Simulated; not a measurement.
Input file:

```yaml
crystal:
  lattice:
    - [5.048742, 0.0, 0.0]
    - [2.524371, 4.372339, 0.0]
    - [0.0, 0.0, 17.776426]
  atoms:
    - { symbol: H, position: [0.1666667, 0.1666667, 0.0562543] }
    - { symbol: H, position: [0.6666667, 0.1666667, 0.0562543] }
    - { symbol: H, position: [0.1666667, 0.6666667, 0.0562543] }
    - { symbol: H, position: [0.6666667, 0.6666667, 0.0562543] }
    - { symbol: C, position: [0.1666667, 0.1666667, 0.118134] }
    - { symbol: C, position: [0.6666667, 0.1666667, 0.118134] }
    - { symbol: C, position: [0.1666667, 0.6666667, 0.118134] }
    - { symbol: C, position: [0.6666667, 0.6666667, 0.118134] }
    - { symbol: C, position: [-0.1666667, 0.3333333, 0.147121] }
    - { symbol: C, position: [0.3333333, 0.3333333, 0.147121] }
    - { symbol: C, position: [-0.1666667, 0.8333333, 0.147121] }
    - { symbol: C, position: [0.3333333, 0.8333333, 0.147121] }
    - { symbol: C, position: [-0.1666667, 0.3333333, 0.234082] }
    - { symbol: C, position: [0.3333333, 0.3333333, 0.234082] }
    - { symbol: C, position: [-0.1666667, 0.8333333, 0.234082] }
    - { symbol: C, position: [0.3333333, 0.8333333, 0.234082] }
    - { symbol: C, position: [0.0, 0.0, 0.2630689] }
    - { symbol: C, position: [0.5, 0.0, 0.2630689] }
    - { symbol: C, position: [0.0, 0.5, 0.2630689] }
    - { symbol: C, position: [0.5, 0.5, 0.2630689] }
    - { symbol: H, position: [0.5, 0.0, 0.3249487] }
    - { symbol: H, position: [0.0, 0.5, 0.3249487] }
    - { symbol: H, position: [0.5, 0.5, 0.3249487] }
    - { symbol: H, position: [0.7569463, 0.5081477, 0.3075098] }
basis:
  ecutwfc: 420.0
kpoints:
  mp_grid: { grid: [3, 3, 1] }
hamiltonian:
  xc: pbesol
  pseudopotentials: { kind: paw, paw: { folder: soft_1 } }
scf:
  occupations: { method: gaussian, width: 0.05 }
  lower_state_search: "off"
relax:
  f_tol: 0.03
  max_steps: 60
  adjacent_minimum: "off"
  constraints: [{ sites: [0, 1, 2, 3, 4, 5, 6, 7, 8, 9, 10, 11] }]
```

Run as:

```bash
$ dft run input.yaml --threads 1 --pin off --max-ram 3072MiB --backend cpu --events-out ev --progress --plain --runs-dir out
```

Hardware: 1 thread of Intel(R) Xeon(R) Processor @ 2.70GHz, on a shared host.

Roughly how long does this run take, and how much memory?

2.4 min, with a peak of 0.54 GiB, for 21 ionic steps.
